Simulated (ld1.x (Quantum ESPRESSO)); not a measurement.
**Pseudopotential generation for uranium: RRKJ, PBE, scalar-relativistic.**

ld1.x (Quantum ESPRESSO) 7.5 input, shortened:

```
&input
   title='U', zed=92., rel=1, dft='PBE', iswitch=3,
   config='[Rn] 5f3 6d1 7s2 7p0'
 /
 &inputp
   pseudotype=2, tm=.false., lloc=1,
   nlcc=.true., new_core_ps=.true.
 /
4
6S  1  0   2.00   0.00  1.90  1.90  0.0
6D  3  2   1.00   0.00  3.90  3.90  0.0
5F  4  3   3.00   0.00  1.45  1.45  0.0
6P  2  1   6.00   0.00  1.75  1.75  0.0
 &test
   configts(1)='5f3 6s2 6p6 6d1 7s2 7p0'
 /
```

Occupied shells without a wave of their own: 7s. They enter only through the test configuration that unscreens the potential, and ld1.x also counts them in the model core charge.

All-electron outer shells of the reference configuration (PBE, scalar-relativistic, ld1.x):

```csv
shell,level (eV),outermost node (bohr),outermost maximum (bohr)
5p,-207.22,0.41,0.71
5d,-98.98,0.43,0.80
6s,-47.86,0.78,1.35
6p,-23.24,0.89,1.61
7s,-4.23,1.75,3.50
5f,-3.34,0.44,1.05
6d,-2.33,1.07,2.41
7p,-1.15,2.22,4.97
```

Task: Does this generation succeed?

Result: No. ld1.x (Quantum ESPRESSO) 7.5 stopped with "compute_phi: phi has nodes before r_c": the RRKJ expansion in Bessel functions gave a pseudo-wave with a node inside its radius. Before that it printed "This function has    1 nodes for 0 < r <    1.922".

Run time: the calculation behind this lasted 0.15 s of wall time on one thread (processor not recorded).
